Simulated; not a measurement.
The numbers below are computed, except where a source is named.
Task: Cn, 112 electrons, occupied as [Rn] 5f14 6d10 7s1 7p1 (a chosen configuration; the ground configuration is not known). Code: a radial shooting solver on a logarithmic mesh with Libxc functionals. Model: Dirac Kohn-Sham, LDA (Slater exchange, Perdew-Wang correlation), spin-unpolarised, spherical densities, point nucleus; open shells fill j = l - 1/2 first. Some entries of the table are withheld. Estimate them.

orbital,occ.,eigenvalue (eV),r(max) (bohr)
1s1/2,2,-192821.1,0.005193
2s1/2,2,-39186.94,0.03438
2p1/2,2,-37945.47,0.02250
2p3/2,4,-27049.61,0.03459
3s1/2,2,-10481.56,0.09926
3p1/2,2,-9934.638,0.09055
3p3/2,4,-7299.364,0.1140
3d3/2,4,-6536.379,(1)
3d5/2,6,-6089.146,(2)
4s1/2,2,-2986.093,(3)
4p1/2,2,-2730.165,0.2150
4p3/2,4,-1979.649,0.2580
4d3/2,4,-1609.201,0.2439
4d5/2,6,-1488.924,0.2549
4f5/2,6,-1002.331,0.2081
4f7/2,8,-966.9601,0.2128
5s1/2,2,-771.4332,0.4386
5p1/2,2,-659.4653,0.4436
5p3/2,4,-443.8890,0.5246
5d3/2,4,-288.9661,0.5422
5d5/2,6,-258.7316,0.5650
6s1/2,2,-137.9783,0.8707
6p1/2,2,-98.3875,0.9169
5f5/2,6,-76.3926,0.6086
5f7/2,8,-70.0712,0.6212
6p3/2,4,-53.9626,1.114
6d3/2,4,-11.5472,1.345
7s1/2,1,-10.6998,2.050
6d5/2,6,-8.3023,1.433
7p1/2,1,(4),2.507
7p3/2,0,(5),3.612

Result: 
(1) 3d3/2 r(max) (bohr): 0.08611
(2) 3d5/2 r(max) (bohr): 0.09181
(3) 4s1/2 r(max) (bohr): 0.2201
(4) 7p1/2 eigenvalue (eV): -3.6719
(5) 7p3/2 eigenvalue (eV): -1.1750

The calculation behind this took 0.33 s of wall time on one thread (processor not recorded).
